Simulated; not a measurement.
Results of a calculation; reference values are marked as such.
Cf, 98 electrons, occupied as [Rn] 5f10 7s2.

Code: a radial shooting solver on a logarithmic mesh with Libxc functionals. Model: Dirac Kohn-Sham, exchange-only PBE, spin-unpolarised, spherical densities, finite nucleus; open shells fill j = l - 1/2 first; Fermi nuclear charge, rms radius 5.84 fm (estimated from 0.836 A^(1/3) + 0.57 fm).

Energy parts (hartree):
part                   energy
total             -33069.4523
kinetic            41981.3745
electron-nucleus  -86744.4951
Hartree            12226.6892
exchange            -533.0209

Orbitals (lengths in bohr, moments of r in powers of bohr; <r^-3> diverges for s and p1/2; r(90%) holds 90 % of the orbital's charge):
\begin{tabular}{lrrrrr}
orbital & occ. & eigenvalue (hartree) & r(90%) & <r^-3> & <1/r> \\ \hline
1s1/2 & 2 & -4965.092 & 0.0231 & - & 137.7 \\
2s1/2 & 2 & -950.2494 & 0.0814 & - & 35.37 \\
2p1/2 & 2 & -919.6376 & 0.0700 & - & 35.41 \\
2p3/2 & 4 & -726.1165 & 0.0848 & 44570 & 24.53 \\
3s1/2 & 2 & -244.5702 & 0.198 & - & 12.77 \\
3p1/2 & 2 & -230.2923 & 0.190 & - & 12.70 \\
3p3/2 & 4 & -184.9687 & 0.217 & 11370 & 9.808 \\
3d3/2 & 4 & -162.3629 & 0.193 & 2037 & 9.713 \\
3d5/2 & 6 & -153.5193 & 0.201 & 1506 & 9.171 \\
4s1/2 & 2 & -64.46777 & 0.414 & - & 5.481 \\
4p1/2 & 2 & -57.84620 & 0.415 & - & 5.376 \\
4p3/2 & 4 & -45.65715 & 0.467 & 3107 & 4.387 \\
4d3/2 & 4 & -35.14798 & 0.471 & 529.7 & 4.213 \\
4d5/2 & 6 & -32.96008 & 0.486 & 380.3 & 4.022 \\
4f5/2 & 6 & -19.11345 & 0.482 & 97.59 & 3.778 \\
4f7/2 & 8 & -18.51386 & 0.489 & 90.52 & 3.706 \\
5s1/2 & 2 & -14.62148 & 0.832 & - & 2.478 \\
5p1/2 & 2 & -11.91754 & 0.866 & - & 2.367 \\
5p3/2 & 4 & -8.81981 & 0.980 & 785.0 & 1.990 \\
5d3/2 & 4 & -4.85114 & 1.10 & 113.8 & 1.770 \\
5d5/2 & 6 & -4.39096 & 1.14 & 80.14 & 1.694 \\
5f5/2 & 6 & -0.13487 & 1.94 & 10.16 & 1.146 \\
5f7/2 & 4 & -0.07618 & 2.06 & 8.988 & 1.102 \\
6s1/2 & 2 & -2.00757 & 1.86 & - & 1.029 \\
6p1/2 & 2 & -1.21434 & 2.12 & - & 0.9078 \\
6p3/2 & 4 & -0.74345 & 2.56 & 109.3 & 0.7378 \\
7s1/2 & 2 & -0.12460 & 6.11 & - & 0.3101 \\
\end{tabular}

The highest occupied level is 5f7/2 at -2.073 eV. For comparison, the ionisation energy in NIST's Atomic Spectra Database is 6.282 eV (measured). In exact Kohn-Sham theory the highest level is minus the ionisation energy, but local and semilocal functionals leave it too shallow, through self-interaction and a potential that decays too fast; potentials with the right tail come closer.

Beside tabulated values, note that spin-unpolarised runs miss the spin-polarisation part of the exchange energy of open shells.

Time and hardware: the run behind this needed 0.22 s (wall time) on one thread (processor not recorded).
